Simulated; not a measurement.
Rb34+, configuration [He] 3d1 (not the ground configuration).

Calculated with a radial shooting solver on a logarithmic mesh with Libxc functionals: scalar-relativistic Kohn-Sham, PBE, spin-polarised, spherical densities, finite nucleus; open shells are filled with parallel spins first (spin-orbit coupling, left out, can overturn this in heavy ions); Fermi nuclear charge, rms radius 4.2036 fm.

Energy parts (hartree):
| part | energy |
|---|---|
| total | -1439.16720 |
| kinetic | 1491.64796 |
| electron-nucleus | -2962.50051 |
| Hartree | 56.38670 |
| exchange-correlation | -24.70136 |

Orbitals (lengths in bohr, moments of r in powers of bohr; r(max) is where P^2 peaks; r(90%) holds 90 % of the orbital's charge):
| orbital | occ. | eigenvalue (hartree) | r(max) | r(90%) | <1/r> | <r^2> |
|---|---|---|---|---|---|---|
| 1s up | 1 | -661.1890 | 0.02621 | 0.0715 | 38.07 | 0.002151 |
| 1s down | 1 | -661.1571 | 0.02621 | 0.0714 | 38.08 | 0.002150 |
| 2s up | 0 | -159.2709 | 0.1418 | 0.250 | 9.253 | 0.03131 |
| 2p up | 0 | -154.9285 | 0.1104 | 0.224 | 9.032 | 0.02337 |
| 3d up | 1 | -67.20856 | 0.2553 | 0.449 | 3.916 | 0.1017 |

The highest occupied level is 3d up at -1828.8 eV. The configuration is held as typed, so some empty levels lie below it. Summed over all electrons, <r^2> = 0.1060 bohr^2, which gives a Langevin (diamagnetic) susceptibility term of -0.0839 x 10^-6 cm^3/mol. Spin moment in Bohr magnetons: 1. The spin density at the nucleus is -3.490 e/bohr^3 (1s -3.490). The density falls to 0.001 e/bohr^3 at r = 0.81 bohr.

The run behind this took 0.12 s of wall time on one thread (processor not recorded).
